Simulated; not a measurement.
Species: At3+. Configuration: [Hg] 5f2 (not the ground configuration).

All-electron calculation, scalar-relativistic Kohn-Sham, PBE, spin-polarised, spherical densities, finite nucleus; open shells are filled with parallel spins first (spin-orbit coupling, left out, can overturn this in heavy ions); Fermi nuclear charge, rms radius 5.5391 fm. Program: a radial shooting solver on a logarithmic mesh with Libxc functionals.

Energy parts (hartree):
total: -22856.4700
kinetic: 26093.7166
electron-nucleus: -57158.5055
Hartree: 8618.3185
exchange-correlation: -409.9996

Orbitals (lengths in bohr, moments of r in powers of bohr; <r^-3> diverges for s and p1/2; r(90%) holds 90 % of the orbital's charge):
orbital,occ.,eigenvalue (hartree),r(90%),<r^-3>,<r>
1s down,1,-3523.927,0.0281,-,0.01529
1s up,1,-3523.927,0.0281,-,0.01529
2s down,1,-639.9166,0.100,-,0.06431
2s up,1,-639.9164,0.100,-,0.06431
2p down,3,-544.6726,0.0961,34170,0.05883
2p up,3,-544.6724,0.0961,34170,0.05883
3s up,1,-157.0509,0.243,-,0.1659
3s down,1,-157.0497,0.243,-,0.1659
3p up,3,-130.0135,0.252,8038,0.1685
3p down,3,-130.0123,0.252,8038,0.1685
3d up,5,-103.6352,0.237,952.6,0.1528
3d down,5,-103.6343,0.237,952.6,0.1528
4s up,1,-37.90922,0.520,-,0.3633
4s down,1,-37.90845,0.520,-,0.3633
4p up,3,-29.04965,0.562,2018,0.3884
4p down,3,-29.04905,0.562,2018,0.3884
4d up,5,-19.16550,0.603,213.7,0.4063
4d down,5,-19.16495,0.603,213.7,0.4063
4f up,7,-8.35215,0.657,45.02,0.4175
4f down,7,-8.35120,0.657,45.02,0.4175
5s up,1,-8.03720,1.12,-,0.7886
5s down,1,-8.03338,1.12,-,0.7882
5p up,3,-5.48163,1.28,409.4,0.8945
5p down,3,-5.47450,1.28,410.5,0.8934
5d up,5,-2.63829,1.65,31.19,1.114
5d down,5,-2.62267,1.64,31.49,1.109
6s up,1,-1.81714,2.62,-,1.841
6s down,1,-1.77392,2.61,-,1.832
5f up,2,-0.55547,4.30,0.9625,2.678
5f down,0,-0.50676,4.19,1.045,2.615

The highest occupied level is 5f up at -15.115 eV. The density falls to 0.001 e/bohr^3 at r = 4.26 bohr. The spin density at the nucleus is -14.066 e/bohr^3 (1s 0.003, 2s -0.008, 3s -0.588, 4s 0.521, 5s -4.074, 6s -9.919). Spin moment in Bohr magnetons: 2. Summed over all electrons, <r^2> = 52.37 bohr^2, which gives a Langevin (diamagnetic) susceptibility term of -41.5 x 10^-6 cm^3/mol.

The run behind this needed 0.39 s of wall time on one thread (processor not recorded).
